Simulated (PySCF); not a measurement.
Be(SeH)(SiH3) (BeH4SeSi), SMILES [SiH3][Be][SeH]. Heavy atoms are numbered as in [Be:1]([SeH:2])[SiH3:4]. Hydrogens are named by the atom that carries them.

Geometry optimised at B3LYP-D3(BJ)/def2-TZVP. One conformer was computed; it need not be the lowest.

The numbers are results of HF/def2-TZVPD (PySCF), not measurements.

Atomic charges (e), one atom of each kind:

```csv
atom,meta-Löwdin,IAO
Be1,?,1.24
Se2 (SeH),-0.67,-0.75
H on Se2,0.04,0.03
Si4 (SiH3),?,-0.05
H on Si4,?,-0.16
```

Problem. Fill in the missing entries. (An estimate is asked for; the answer gives what the named calculation found.)

Solution. 
- Be1, meta-Löwdin: 1.06
- Si4 (SiH3), meta-Löwdin: -0.07
- H on Si4, meta-Löwdin: -0.12
